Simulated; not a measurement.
Harmonic frequencies (cm⁻¹) at PBE0-D4/def2-TZVP from the program: 339, 509, 700, 763, 812, 864, 896, 940, 1099, 1306, 1671, 2695, 2712, 2773, 3176.

**Question.** Which molecule is it?
A. `FC1=C[Se]1`
B. `O=C=C[SiH3]`
C. `B1BC1`
D. `O/C=[N]/[GaH2]`

**Answer.** C.

Wall times of runs on species here: PBE0-D4/def2-TZVP vibrational analysis (4 runs), 25 to 99 s each. They ran on 2 threads of various AMD EPYC and Arm Neoverse processors. Shared hosts; development build.
